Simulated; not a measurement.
Reactions of `C=C[SiH](C)S`.

Computed with an electronic-structure code on PBE0-D4/def2-TZVP structures; ΔE is electronic, products minus reactants. CCSD(T)/CBS is the MP2 limit (def2-TZVPP, def2-QZVPP) plus CCSD(T) − MP2 in def2-TZVPP, frozen cores. This one scheme is used for every species. Elements past krypton have def2 core potentials. For Mg, Sn outer-core shells are correlated without core-valence functions, which leaves a few kJ/mol of doubt a bond. One conformer a species, not always the lowest.

```tsv
reaction	CCSD/CBS(def2) (kcal/mol)	CCSD(T)/CBS(def2) (kcal/mol)
`C=C[SiH](C)S` + `Oc1ccccc1` → `C=C[SiH2]S` + `Cc1ccc(O)cc1`	9.9	9.8
`C=C[SiH](C)S` + `CB(N)O` → `COB(C)N` + `C=C[SiH2]S`	24.8	25.0
`C=C[SiH](C)S` + `C[SiH2]O` → `CO[SiH2]C` + `C=C[SiH2]S`	24.6	24.9
`C=C[SiH](C)S` + `[OH][Mg][O][SiH3]` → `C=C[SiH](C)O[SiH3]` + `[OH][Mg][SH]`	-7.2	-6.7
`C=C[SiH](C)S` + `Cl[SiH2]S[Si](Cl)(Cl)Cl` → `C[SiH](S)[SiH2]Cl` + `C=CS[Si](Cl)(Cl)Cl`	27.8	27.2
`C=C[SiH](C)S` + `[CH3][SnH2][SiH2]O` → `C=C[SiH](C)O` + `[CH3][SnH2][SiH2]S`	-2.7	-2.7
`C=C[SiH](C)S` + BH₃ → `B[SiH](C)S` + `C=C`	6.1	6.3
`C=C[SiH](C)S` + `BO[SiH2]F` → `B[SiH](C)S` + `C=CO[SiH2]F`	55.9	56.0
```

Largest T1 diagnostic: 0.013, for `BO[SiH2]F`.

Wall-clock times of runs on species here: PBE0-D4/def2-TZVP vibrational analysis (15 runs), 3.5 s to 7.6 min each. They ran on 2 to 4 threads of various AMD EPYC and Arm Neoverse processors (where recorded), plus one NVIDIA H100 GPU for 3 of the runs. Some shared hosts and GPUs; development build.
